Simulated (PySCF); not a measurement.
Structure problem from calculated spectra and properties.

Formula: C5H4N2O2.

| Quantity | Value |
| --- | --- |
| Rotational structure | rotational constants A, B, C: 4.122, 1.316, 0.998 GHz [GFN2-xTB] |
| Dipole | 3.70 D [PBE0/def2-SVPD] |
| NMR, other nuclei | isotropic shieldings of nuclei other than C and H, by class: -78 (2 N), -105 (1 O), 127 (1 O) ppm [GIAO PBE0/pcSseg-1] |
| 13C NMR | chemical shifts (computed TMS as zero) by class: 167.4 (1 C), 163.8 (2 C), 160.6 (1 C), 128.3 (1 C) ppm [GIAO PBE0/pcSseg-1] |
| Triplet | lowest triplet excitation (Tamm–Dancoff): 3.42 eV [TDA PBE0/def2-SVPD] |
| UV, strongest line | among the 6 lowest singlet transitions: S6 at 5.80 eV (214 nm, f = 0.012) [TDDFT PBE0/def2-SVPD] |
| UV, first state | lowest singlet excitation: 3.77 eV (329 nm, f = 0.000) [TDDFT PBE0/def2-SVPD] |
| Polarisability | 75.8 au [PBE0/def2-SVPD] |

Gas-phase values; electronic properties from PySCF, density fitting. Levels stand in brackets. NMR shifts are as computed; neighbouring signals can stand in another order in a measured spectrum. One conformer (not necessarily the lowest) at the GFN2-xTB geometry, without solvent, vibrations or thermal averaging. NMR classes are plain means over equivalent atoms (diastereotopic ones count apart unless rotation or inversion swaps them), as if these changed places fast.

Question: Propose a structure and show how it fits.

Answer: Numbering: `[O:1]=[C:2]([OH:3])[c:4]1[n:5][cH:6][cH:7][cH:8][n:9]1`. Its formula, C5H4N2O2, gives 5 degrees of unsaturation: 1 ring and 4 π bonds in the structure found (Kekulé form). 5 carbons fall into 4 classes; from least to most shielded: carboxylic acid carbon [C2] (167.4 ppm), aromatic CH next to a ring nitrogen [C6/C8] (163.8 ppm, 2 C), substituted aromatic carbon [C4] (160.6 ppm), aromatic CH carbon [C7] (128.3 ppm). The other shieldings belong to: -78 ppm, pyridine-type nitrogen [N5/N9]; -105 ppm, acid carbonyl oxygen [O1]; 127 ppm, acid hydroxyl oxygen [O3]. S1 is mainly HOMO→LUMO (weight 0.99); the largest Löwdin shares of the orbital it empties are 0.32 on a pyridine-type nitrogen, 0.30 on a pyridine-type nitrogen, 0.08 on the acid carbonyl oxygen and 0.06 on an aromatic CH next to a ring nitrogen, of the orbital it fills 0.18 on the substituted aromatic carbon, 0.16 on the aromatic CH carbon, 0.13 on the carboxylic acid carbon and 0.11 on a pyridine-type nitrogen. The optimised geometry has point group Cs and is an asymmetric top. Structure: `O=C(O)C1=NC=CC=N1`. Computed isomers that give other values at the same levels: `C#Cc1noc(CO)n1` (smallest rotational constant: 0.835 GHz; this holds for the one conformer computed). The assignments are read from this structure; whether some other isomer fits the data as well wasn't checked.

Conformer computed: `[O:1]=[C:2]([OH:3])[c:4]1[n:5][cH:6][cH:7][cH:8][n:9]1`: O1–C2–C4–N5 180°, H–O3–C2–O1 0°.

Cost: 3 timed runs behind this (inputs of 13 atoms) took 20 to 44 s of wall time each, on one thread of Arm Neoverse V1 (where recorded). Among them: PBE0/pcSseg-1 NMR shielding, 20 s; TDDFT PBE0/def2-SVPD, 31 s. Each time covers all that its run computed. Some hosts were shared with other jobs, which can slow a run.
